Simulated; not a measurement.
Born–Oppenheimer molecular dynamics of Cl2H4SSi (8 atoms, charge 0, multiplicity 1). It starts at the highest image of a converged band. Of that band: Neighbouring images differ by up to 3.4 eV, so the band resolves the path poorly. A vibrational analysis at the climbing image gives one clearly imaginary mode, 1996i cm⁻¹: a first-order saddle point.

Theory: RHF/6-31G*.

```
ensemble                      : NVE (velocity Verlet)
time step                     : 0.5 fs
steps asked                   : 200
starting velocities drawn for : 100 K
seed                          : 6460
```

First frame:

```xyz
8
Properties=species:S:1:pos:R:3
Si 0.225 0.203 0.005
H -0.135 0.013 1.629
Cl 2.005 -0.343 -0.891
Cl -1.118 1.452 -0.918
H -0.463 -1.084 -0.141
S 1.246 2.122 1.158
H 2.411 1.585 1.505
H 0.329 0.847 1.771
```

Question: What does the run give?

Answer: All steps were run.

```
steps done                                               : 200
time covered                                             : 100 fs
mean temperature over the second half                    : 3659 K
spread of the potential energy over the second half      : 41.2 meV per atom
mean potential energy of the second half above the start : -345.3 meV per atom
```

The conserved energy stayed within 1.2 meV per atom of its start (net change -0.8 meV per atom), so the integration is sound. The kinetic energy rose, since the run started high on the potential surface and went downhill. It ends in pieces (Cl2H2Si + H2S), so much of that is their flight and rotation, not heat. A run of 0.1 ps of so small a system gives no equilibrium averages. The orbitals stay closed-shell, which can raise the energy where a bond breaks towards radicals; this wasn't checked here.

Question: What happens to the structure?

Answer: Between its relaxed ends the band would form Si1–S6, H2–H8 and break Si1–H2, S6–H8. These pairs go: Si1–S6 2.46 → 5.58 Å, H2–H8 0.96 → 5.61 Å, Si1–H2 1.67 → 1.41 Å, S6–H8 1.69 → 1.38 Å. In the last frame they stand as before the step (other bonds may differ from the relaxed reactants and products). It ends as Cl2H2Si + H2S. Pairs count as bonded within 1.25 times the sum of covalent radii (0.12 Å more for H–H). The details hang on the random start.

Question: How do temperature and energy run in time?

Answer: 
| time (fs) | T (K) | potential energy less start (eV) | conserved less start (meV/atom) |
| --- | --- | --- | --- |
| 0.0 | 100 | 0.000 | 0.00 |
| 8.0 | 171 | -0.054 | 0.10 |
| 16.0 | 2214 | -1.648 | -1.08 |
| 24.0 | 2902 | -2.176 | -0.36 |
| 32.0 | 2973 | -2.228 | -0.08 |
| 40.0 | 3608 | -2.716 | 0.62 |
| 48.0 | 3072 | -2.304 | 0.07 |
| 56.0 | 3576 | -2.697 | -0.21 |
| 64.0 | 4278 | -3.246 | -0.71 |
| 72.0 | 3317 | -2.494 | 0.14 |
| 80.0 | 3785 | -2.866 | -0.94 |
| 88.0 | 4285 | -3.254 | -1.07 |
| 96.0 | 3169 | -2.380 | 0.04 |

Run time: 4.3 min on 1 thread of Intel(R) Xeon(R) 6975P-C (Granite Rapids), with other jobs on the host, peak memory 0.19 GiB.
